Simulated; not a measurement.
Values are calculated unless marked as measured or tabulated.
Neutral dubnium, configuration [Rn] 5f14 6d3 7s2.

Code: a radial shooting solver on a logarithmic mesh with Libxc functionals. Model: scalar-relativistic Kohn-Sham, HCTH/407, spin-polarised, spherical densities, point nucleus; open shells are filled with parallel spins first (spin-orbit coupling, left out, can overturn this in heavy ions).

Energy parts (hartree):
total: -39538.1847
kinetic: 50236.9578
electron-nucleus: -103530.1963
Hartree: 14378.6219
exchange-correlation: -623.5681

Orbitals (lengths in bohr, moments of r in powers of bohr; <r^-3> diverges for s and p1/2; r(max) is where P^2 peaks):
| orbital | occ. | eigenvalue (hartree) | <1/r> | <r^-3> | <r> | r(max) |
|---|---|---|---|---|---|---|
| 1s up | 1 | -5965.524 | 161.9 | - | 0.01100 | 0.006169 |
| 1s down | 1 | -5965.524 | 161.9 | - | 0.01100 | 0.006169 |
| 2s up | 1 | -1178.077 | 38.14 | - | 0.04618 | 0.03865 |
| 2s down | 1 | -1178.075 | 38.14 | - | 0.04618 | 0.03865 |
| 2p up | 3 | -919.4193 | 28.72 | 85530 | 0.04520 | 0.03477 |
| 2p down | 3 | -919.4177 | 28.72 | 85530 | 0.04520 | 0.03477 |
| 3s up | 1 | -309.7094 | 13.77 | - | 0.1199 | 0.1108 |
| 3s down | 1 | -309.7089 | 13.77 | - | 0.1199 | 0.1108 |
| 3p up | 3 | -240.0549 | 11.20 | 21900 | 0.1278 | 0.1176 |
| 3p down | 3 | -240.0544 | 11.20 | 21900 | 0.1278 | 0.1176 |
| 3d up | 5 | -192.6949 | 10.20 | 2105 | 0.1173 | 0.09684 |
| 3d down | 5 | -192.6938 | 10.20 | 2105 | 0.1173 | 0.09684 |
| 4s up | 1 | -84.98504 | 6.028 | - | 0.2565 | 0.2456 |
| 4s down | 1 | -84.98378 | 6.028 | - | 0.2565 | 0.2456 |
| 4p up | 3 | -62.40601 | 5.042 | 6173 | 0.2834 | 0.2702 |
| 4p down | 3 | -62.40480 | 5.042 | 6173 | 0.2834 | 0.2702 |
| 4d up | 5 | -44.34886 | 4.536 | 554.2 | 0.2925 | 0.2726 |
| 4d down | 5 | -44.34739 | 4.536 | 554.2 | 0.2925 | 0.2726 |
| 4f up | 7 | -26.67719 | 4.192 | 129.3 | 0.2801 | 0.2312 |
| 4f down | 7 | -26.67587 | 4.192 | 129.3 | 0.2801 | 0.2312 |
| 5s up | 1 | -20.40581 | 2.820 | - | 0.5138 | 0.4946 |
| 5s down | 1 | -20.40273 | 2.820 | - | 0.5138 | 0.4946 |
| 5p up | 3 | -13.05333 | 2.349 | 1668 | 0.5888 | 0.5600 |
| 5p down | 3 | -13.05115 | 2.349 | 1667 | 0.5889 | 0.5600 |
| 5d up | 5 | -6.70055 | 1.986 | 128.0 | 0.6736 | 0.6201 |
| 5d down | 5 | -6.69886 | 1.986 | 128.0 | 0.6734 | 0.6202 |
| 5f up | 7 | -0.89353 | 1.468 | 18.14 | 0.8975 | 0.7199 |
| 5f down | 7 | -0.88371 | 1.477 | 18.33 | 0.8899 | 0.7194 |
| 6s up | 1 | -3.12640 | 1.213 | - | 1.107 | 1.018 |
| 6s down | 1 | -3.10794 | 1.219 | - | 1.102 | 1.016 |
| 6p up | 3 | -1.38317 | 0.9165 | 264.7 | 1.416 | 1.250 |
| 6p down | 3 | -1.33689 | 0.9290 | 273.8 | 1.399 | 1.242 |
| 6d up | 3 | -0.13623 | 0.5259 | 7.563 | 2.474 | 1.830 |
| 6d down | 0 | -0.06400 | 0.4888 | 6.826 | 2.815 | 1.798 |
| 7s up | 1 | -0.26039 | 0.4146 | - | 3.036 | 2.591 |
| 7s down | 1 | -0.19306 | 0.3810 | - | 3.324 | 2.692 |
| 7p up | 0 | -0.05328 | 0.2446 | 14.20 | 5.123 | 3.945 |
| 7p down | 0 | -0.03865 | 0.2145 | 8.167 | 5.605 | 5.128 |

The highest occupied level is 6d up at -3.707 eV. Spin moment in Bohr magnetons: 3. Summed over all electrons, <r^2> = 86.19 bohr^2, which gives a Langevin (diamagnetic) susceptibility term of -68.3 x 10^-6 cm^3/mol. For comparison, the ionisation energy in NIST's Atomic Spectra Database is 6.8 eV (theoretical). In exact Kohn-Sham theory the highest level is minus the ionisation energy, but local and semilocal functionals leave it too shallow, through self-interaction and a potential that decays too fast; potentials with the right tail come closer.

Time and hardware: the calculation behind this needed 0.69 s of wall time on one thread (processor not recorded).
